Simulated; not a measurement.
`O[SiH2]C(F)F` + `B[SiH2]N=C` → `C=N[SiH2][SiH2]O` + `BC(F)F`  (redistribution)

Computed with an electronic-structure code on PBE0-D4/def2-TZVP structures; ΔE is electronic, products minus reactants. CCSD(T)/CBS adds triple-zeta CCSD(T) − MP2 to the extrapolated MP2 energy (def2 sets, frozen cores). DFT in def2-TZVPP. B3LYP here is the variant with VWN-RPA as its local correlation; programs differ in this. One conformer a species, not always the lowest.

`O[SiH2]C(F)F`:

Z-matrix (Å, degrees):
```
Si
C 1 1.917
O 1 1.641 2 109.6
H 1 1.485 2 106.3 3 -122.5
H 1 1.479 2 109.1 3 116.7
F 2 1.366 1 110.1 3 175.7
F 2 1.373 1 108.9 3 58.1
H 2 1.096 1 115.7 3 -62.3
H 3 0.959 1 117.9 2 -64.8
```

`B[SiH2]N=C`:

Z-matrix (Å, degrees):
```
Si
N 1 1.747
B 1 2.005 2 112.6
H 1 1.502 2 111.4 3 -123.6
H 1 1.491 2 106.9 3 118.9
C 2 1.257 1 124.3 3 120.2
H 3 1.197 1 118.9 2 179.9
H 3 1.194 1 123.4 2 0.1
H 6 1.103 2 124.2 1 0.8
H 6 1.097 2 120.4 1 -179.3
```

`C=N[SiH2][SiH2]O`:

Cartesian coordinates in Å:
```
C 1.433 -1.796 -0.168
N 0.494 -1.053 -0.554
Si -0.869 -0.540 0.426
Si -0.656 1.787 0.184
O 0.025 1.978 -1.309
H 1.484 -2.256 0.831
H 2.270 -2.026 -0.838
H -0.803 -1.071 1.823
H -2.094 -1.066 -0.232
H -1.947 2.521 0.222
H 0.217 2.346 1.256
H 0.447 1.178 -1.642
```

`BC(F)F`:

Cartesian coordinates in Å:
```
B 0.337 0.698 0.537
C -0.230 -0.465 -0.364
F 0.711 -1.081 -1.136
F -0.875 -1.444 0.335
H -0.239 0.984 1.538
H 1.269 1.328 0.144
H -0.972 -0.020 -1.054
```

| level | ΔE (kcal/mol) |
| --- | --- |
| PBE-D4 | -6.6 |
| B3LYP-D4 | -5.7 |
| ωB97X-V | -5.3 |
| PBE | -6.1 |
| HF/def2-TZVPP | -4.1 |
| MP2/def2-TZVPP | -5.2 |
| CCSD(T)/def2-TZVPP | -4.9 |
| CCSD/CBS(def2) | -4.7 |

**Question.** What does CCSD(T)/CBS give? (Best estimate.)

**Answer.** Computed: -4.9 kcal/mol. The listed levels differ from it by -1.7, -0.8, -0.4, -1.2, 0.8, -0.3, 0.0, 0.2 kcal/mol.

Largest T1 diagnostic among the species: 0.013.

In def2-TZVPP, CCSD(T) changes the Hartree–Fock value by −0.8 kcal/mol (the triples alone add −0.2 kcal/mol) and MP2 changes it by −1.1 kcal/mol. The D4 term adds −0.8 kcal/mol with B3LYP and −0.5 kcal/mol with PBE0; it sums over pairs of atoms, weighted by their polarisabilities, and B3LYP, whose exchange is more repulsive, gets the larger term.

CCSD(T)/CBS has its own doubt, a few kJ/mol and more with outer-core shells, so smaller differences from it don't rank the levels.

Wall times of runs on species here (7 to 12 atoms): PBE-D4/def2-TZVPP single point (4 runs), 0.7 to 2.9 s each; PBE0-D4/def2-TZVPP single point (4 runs), 0.75 to 3.6 s each; B3LYP-D4/def2-TZVPP single point (4 runs), 1.1 to 6 s each; PBE0-D4/def2-TZVP relaxation (4 runs), 7.5 to 84 s each; CCSD(T)/def2-TZVPP single point (4 runs), 26 s to 3.3 min each; PBE0-D4/def2-TZVP vibrational analysis (3 runs), 67 s to 3 min each. They ran on 2 to 4 threads of various AMD EPYC and Arm Neoverse processors. The hosts were shared, so the times are rough. The program was a development build.
